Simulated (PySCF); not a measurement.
J couplings in C₂H₉AsGaNO

Geometry:
```json
{"atom": "C1", "x (Å)": "-2.535", "y (Å)": "0.438", "z (Å)": "0.356"}
{"atom": "C2", "x (Å)": "-1.057", "y (Å)": "0.259", "z (Å)": "0.081"}
{"atom": "O3", "x (Å)": "-0.298", "y (Å)": "1.230", "z (Å)": "0.170"}
{"atom": "N4", "x (Å)": "-0.635", "y (Å)": "-0.977", "z (Å)": "-0.227"}
{"atom": "Ga5", "x (Å)": "1.196", "y (Å)": "-1.460", "z (Å)": "-0.619"}
{"atom": "As6", "x (Å)": "2.245", "y (Å)": "0.743", "z (Å)": "0.097"}
{"atom": "H7", "x (Å)": "-3.151", "y (Å)": "-0.058", "z (Å)": "-0.409"}
{"atom": "H8", "x (Å)": "-2.770", "y (Å)": "1.508", "z (Å)": "0.384"}
{"atom": "H9", "x (Å)": "-2.789", "y (Å)": "-0.005", "z (Å)": "1.332"}
{"atom": "H10", "x (Å)": "-1.364", "y (Å)": "-1.683", "z (Å)": "-0.242"}
{"atom": "H11", "x (Å)": "1.534", "y (Å)": "-1.490", "z (Å)": "-2.155"}
{"atom": "H12", "x (Å)": "1.762", "y (Å)": "-2.519", "z (Å)": "0.397"}
{"atom": "H13", "x (Å)": "2.015", "y (Å)": "1.307", "z (Å)": "1.468"}
{"atom": "H14", "x (Å)": "3.772", "y (Å)": "0.736", "z (Å)": "0.129"}
{"atom": "H15", "x (Å)": "2.061", "y (Å)": "1.954", "z (Å)": "-0.768"}
```

Method: B3LYP/pcJ-1 (pcSseg-1 on As, pcSseg-1 on Ga) (spin–dipole term only in couplings to heteroatoms)//PBE0-D3(BJ)/def2-SVP, PySCF 2.14.0 with density-fitted response routines; isolated molecule, single conformer, non-relativistic. Couplings are averaged over pairs made equivalent by symmetry, fast rotation or ring inversion, so a value needn't be that of the named pair in this geometry, while other rotamers aren't included; one pair stands for each set, and the list holds those of at least 0.8 Hz over up to four bonds, among pairs with at least one C or N or H atom (others weren't computed).

Isotopes: ¹³C, ¹H, ¹⁵N, ¹⁷O. Couplings to quadrupolar nuclei such as 17O and 33S are rarely resolved in practice.

```json
{"pair": "C1, C2", "bonds": "1", "J (Hz)": "51.4"}
{"pair": "C1, H7", "bonds": "1", "J (Hz)": "134.6"}
{"pair": "C2, O3", "bonds": "1", "J (Hz)": "28.0"}
{"pair": "C2, N4", "bonds": "1", "J (Hz)": "-11.7"}
{"pair": "N4, H10", "bonds": "1", "J (Hz)": "?"}
{"pair": "C1, O3", "bonds": "2", "J (Hz)": "-5.6"}
{"pair": "C1, N4", "bonds": "2", "J (Hz)": "-6.0"}
{"pair": "C2, H7", "bonds": "2", "J (Hz)": "-5.0"}
{"pair": "N4, H11", "bonds": "2", "J (Hz)": "-9.1"}
{"pair": "H7, H8", "bonds": "2", "J (Hz)": "-14.9"}
{"pair": "H11, H12", "bonds": "2", "J (Hz)": "?"}
{"pair": "H13, H14", "bonds": "2", "J (Hz)": "-2.2"}
{"pair": "C1, H10", "bonds": "3", "J (Hz)": "2.0"}
{"pair": "C2, H11", "bonds": "3", "J (Hz)": "?"}
{"pair": "O3, H7", "bonds": "3", "J (Hz)": "?"}
{"pair": "O3, H10", "bonds": "3", "J (Hz)": "?"}
{"pair": "N4, H7", "bonds": "3", "J (Hz)": "?"}
{"pair": "H10, H11", "bonds": "3", "J (Hz)": "-1.3"}
{"pair": "H11, H13", "bonds": "3", "J (Hz)": "3.5"}
```

Q: Estimate the withheld couplings, with signs.

A: 
- ¹J(N4,H10) = -78.4 Hz (bond length 1.014 Å)
- ²J(H11,H12) = 36.5 Hz (angle at Ga5 123°)
- ³J(C2,H11) = 1.2 Hz (dihedral angle 96°)
- ³J(O3,H7) = -1.7 Hz
- ³J(O3,H10) = -1.5 Hz (dihedral angle 179°)
- ³J(N4,H7) = -0.8 Hz (mean over equivalent pairs that range from -2.1 to -0.1 Hz in this conformer)

Relativistic effects of the heavier atoms present are left out.

Cost: the PySCF run behind this (15 atoms in its input) needed 1.8 min on one thread of Intel Xeon at 2.8 GHz, with a peak memory of 1.3 GiB. The host was shared with other jobs.
